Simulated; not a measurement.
C22⁺. Charge 1, multiplicity 2. Geometry r2SCAN-D4/def2-SVP.

Cartesian coordinates in Å:
```
C -0.798 -2.269 1.702
C 0.941 -0.439 -2.032
C -0.722 1.707 -0.874
C 1.703 0.783 -1.643
C -0.352 1.600 1.363
C -1.255 -0.561 -1.131
C -0.395 0.046 -2.168
C -0.286 1.510 -2.183
C -1.598 0.566 -0.288
C 1.089 1.883 -2.268
C -1.444 -1.377 2.333
C 0.016 0.660 2.364
C 1.499 0.915 -0.193
C 0.347 1.787 0.140
C 1.580 -0.289 0.721
C 1.244 -1.596 0.137
C -0.538 -1.799 -0.763
C -1.578 0.805 1.122
C 0.861 -1.577 -1.222
C 1.108 -0.108 2.014
C -0.085 -2.232 0.549
C -1.338 -0.014 2.322
```

HSE06 is defined as in plane-wave codes, on full-range PBE exchange. Single mean-field runs in def2-TZVP are fitted with def2-universal-jkfit. At PBE-D4/def2-TZVP, r2SCAN-D4/def2-TZVP, PBE0-D4/def2-SVP, PBE0-D4/def2-TZVP and others the charge 1 doublet is spin-contaminated (final ⟨S²⟩ up to 2.07, 0.75 for a pure state). Another isomer (doublet) lies 3.08 eV lower at PBE0-D4/def2-TZVP; other spin states weren't run for this one.

Problem. Estimate the α-spin orbital energies around the gap (eV) with PBE-D4/def2-TZVP, r2SCAN-D4/def2-TZVP, PBE0-D4/def2-SVP, PBE0-D4/def2-TZVP, HSE06-D4/def2-TZVP.

Solution. 
```
orbital  PBE-D4/def2-TZVP  r2SCAN-D4/def2-TZVP  PBE0-D4/def2-SVP  PBE0-D4/def2-TZVP  HSE06-D4/def2-TZVP
 HOMO−5            -11.65               -11.88            -12.80             -12.66              -12.27
 HOMO−4            -11.45               -11.65            -12.73             -12.58              -12.19
 HOMO−3            -10.84               -11.10            -12.07             -11.93              -11.54
 HOMO−2            -10.65               -10.98            -11.94             -11.80              -11.41
 HOMO−1            -10.43               -10.62            -11.41             -11.28              -10.91
   HOMO            -10.02               -10.27            -11.07             -10.94              -10.56
   LUMO             -9.49                -9.35             -8.90              -8.77               -9.13
 LUMO+1             -8.72                -8.53             -8.05              -7.91               -8.27
 LUMO+2             -8.53                -8.37             -7.84              -7.69               -8.07
 LUMO+3             -7.95                -7.86             -7.10              -7.06               -7.44
 LUMO+4             -7.79                -7.64             -7.01              -6.92               -7.30
 LUMO+5             -7.51                -7.33             -6.53              -6.47               -6.87
 β HOMO             -9.88               -10.11            -10.90             -10.77              -10.39
 β LUMO             -9.14                -8.86             -8.32              -8.23               -8.61
```

Timing: 5 timed runs behind this (inputs of 22 atoms) took 6 to 11 s of wall time each (median 8.5 s), on one NVIDIA H100 GPU, with 2 threads of AMD EPYC 7R13. Among them: PBE0-D4/def2-SVP single point, 6 s; PBE-D4/def2-TZVP single point, 8.1 s; PBE0-D4/def2-TZVP single point, 8.5 s; r2SCAN-D4/def2-TZVP single point, 11 s. Launch command: `dft run in.yaml --threads 2 --pin off --events-out ev --progress --plain --max-ram 22528MiB --backend cuda --devices 0, --max-vram 18GiB`. Each time covers all that its run computed. The hosts and some GPUs were shared, and the program was a development build.
